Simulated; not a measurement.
Method: CAM-B3LYP-D3(BJ)/def2-TZVP // PBE0-D3(BJ)/def2-SVP. Isolated molecules, 0 K electronic values unless said otherwise.  In the def2 sets, heavy atoms carry core potentials.

Reference species (SMILES): `F[C](F)(F)[Sn]([Cl])([Cl])[Cl]` (neutral, multiplicity 1).

```
Property         Result
-------------  --------
dipole moment    0.48 D
LUMO           -2.01 eV
HOMO–LUMO gap   8.78 eV
```

Changed species: `C[CH](C)[Sn]([Cl])([Cl])[Cl]` (Y = isopropyl; the reference has Y = trifluoromethyl).

Question: Predict the effect on the dipole moment, LUMO and HOMO–LUMO gap.

Answer: the dipole moment rises by 3.72 D, to 4.20 D; the LUMO goes up by 0.82 eV, to -1.19 eV; the HOMO–LUMO gap falls by 0.29 eV, to 8.49 eV.
